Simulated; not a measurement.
The numbers below are computed, except where a source is named.
Ga9+, 22 electrons, occupied as [Ne] 3s1 3p6 3d5 (not the ground configuration). Level of theory: scalar-relativistic Kohn-Sham, exchange-only r2SCAN, spin-polarised, spherical densities, finite nucleus; open shells are filled with parallel spins first; meta-GGA in the generalised Kohn-Sham scheme; Fermi nuclear charge, rms radius 3.9973 fm (a radial shooting solver on a logarithmic mesh with Libxc functionals).

Unscreened Slater integrals over Kohn-Sham orbitals (cm^-1). They are taken over the spin-up orbitals.

integral,value
"F0(3d,3d)",330360
"F2(3d,3d)",163990
"F4(3d,3d)",104500
"F0(3d,3p)",323750
"F2(3d,3p)",158480
"G1(3d,3p)",187290
"G3(3d,3p)",118870
"F0(3d,3s)",325300
"G2(3d,3s)",144100
"F0(3d,2p)",435420
"F2(3d,2p)",103780
"G1(3d,2p)",84885
"G3(3d,2p)",48415
"F0(3p,3p)",321210
"F2(3p,3p)",162650
"F0(3p,3s)",322440
"G1(3p,3s)",213840
"F0(3p,2p)",431230
"F2(3p,2p)",94040
"G0(3p,2p)",37172
"G2(3p,2p)",39487
"F0(3s,3s)",324080
"F0(3s,2p)",428420
"G1(3s,2p)",38277
"F0(2p,2p)",1050500
"F2(2p,2p)",496160

Derived for the open shells (J is the average intra-shell exchange parameter used in DFT+U). 3d: Racah B = F2/49 - 5 F4/441 = 2162 cm^-1, C = 35 F4/441 = 8293 cm^-1, C/B = 3.84, F4/F2 = 0.637, J = (F2 + F4)/14 = 19180 cm^-1.

The run behind this took 0.12 s (wall time) on one thread (processor not recorded).
